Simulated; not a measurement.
Values are calculated unless marked as measured or tabulated.
Ta II, 72 electrons, occupied as [Xe] 4f14 5d3 6s1.

Level of theory: Dirac Kohn-Sham, PBE, spin-unpolarised, spherical densities, finite nucleus; open shells fill j = l - 1/2 first; Fermi nuclear charge, rms radius 5.3507 fm (a radial shooting solver on a logarithmic mesh with Libxc functionals).

Energy parts (hartree):
part                       energy
total                 -15623.3311
kinetic                17530.7575
electron-nucleus      -38942.0492
Hartree                 6105.1057
exchange-correlation    -317.1450

Orbitals (lengths in bohr, moments of r in powers of bohr):
| orbital | occ. | eigenvalue (hartree) | <1/r> | <r^4> | small-component weight |
|---|---|---|---|---|---|
| 1s1/2 | 2 | -2471.794 | 85.40 | 6.210e-07 | 7.56e-02 |
| 2s1/2 | 2 | -424.6245 | 20.74 | 0.00009342 | 1.71e-02 |
| 2p1/2 | 2 | -405.8980 | 20.71 | 0.00005640 | 1.72e-02 |
| 2p3/2 | 4 | -359.2213 | 17.50 | 0.00008123 | 1.55e-02 |
| 3s1/2 | 2 | -97.46130 | 7.612 | 0.003465 | 5.61e-03 |
| 3p1/2 | 2 | -89.12088 | 7.528 | 0.003065 | 5.55e-03 |
| 3p3/2 | 4 | -79.07231 | 6.699 | 0.004017 | 5.09e-03 |
| 3d3/2 | 4 | -64.96295 | 6.591 | 0.002743 | 4.97e-03 |
| 3d5/2 | 6 | -62.77416 | 6.394 | 0.002979 | 4.84e-03 |
| 4s1/2 | 2 | -20.06746 | 3.195 | 0.08223 | 1.84e-03 |
| 4p1/2 | 2 | -16.62587 | 3.084 | 0.09033 | 1.75e-03 |
| 4p3/2 | 4 | -14.31229 | 2.796 | 0.1187 | 1.57e-03 |
| 4d3/2 | 4 | -8.65135 | 2.578 | 0.1554 | 1.38e-03 |
| 4d5/2 | 6 | -8.22630 | 2.509 | 0.1696 | 1.33e-03 |
| 5s1/2 | 2 | -2.92595 | 1.221 | 2.769 | 3.97e-04 |
| 5p1/2 | 2 | -1.93091 | 1.088 | 4.451 | 3.22e-04 |
| 5p3/2 | 4 | -1.61054 | 0.9861 | 6.288 | 2.74e-04 |
| 4f5/2 | 6 | -1.19527 | 2.018 | 0.6619 | 9.12e-04 |
| 4f7/2 | 8 | -1.12245 | 1.987 | 0.7217 | 8.91e-04 |
| 6s1/2 | 1 | -0.42295 | 0.4098 | 176.0 | 5.18e-05 |
| 5d3/2 | 3 | -0.39165 | 0.6328 | 52.23 | 1.14e-04 |
| 5d5/2 | 0 | -0.36853 | 0.6087 | 60.96 | 1.06e-04 |

The highest occupied level is 5d3/2 at -10.657 eV. Summed over all electrons, <r^2> = 53.82 bohr^2, which gives a Langevin (diamagnetic) susceptibility term of -42.6 x 10^-6 cm^3/mol.

The calculation behind this took 0.19 s of wall time on one thread (processor not recorded).
